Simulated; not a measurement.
Results of a calculation; reference values are marked as such.
Question: Ionisation of Th+, [Rn] 6d1 7s2, to Th2+, [Rn] 5f1 6d1, under several functionals. Scalar-relativistic Kohn-Sham, spin-polarised, spherical densities, finite nucleus; open shells are filled with parallel spins first (spin-orbit coupling, left out, can overturn this in heavy ions); a radial shooting solver on a logarithmic mesh with Libxc functionals. Known Delta-SCF values: B86b exchange with PBE correlation 11.701 eV; revPBE 11.517 eV. What does PW91 give, and what is its highest occupied eigenvalue?

Answer: 11.727 eV by Delta-SCF; the 6d eigenvalue is -9.825 eV. NIST: 12.1 eV (measured).

Time and hardware: 22 timed runs behind this took 0.32 to 0.42 s of wall time each (median 0.37 s), on one thread (processor not recorded).
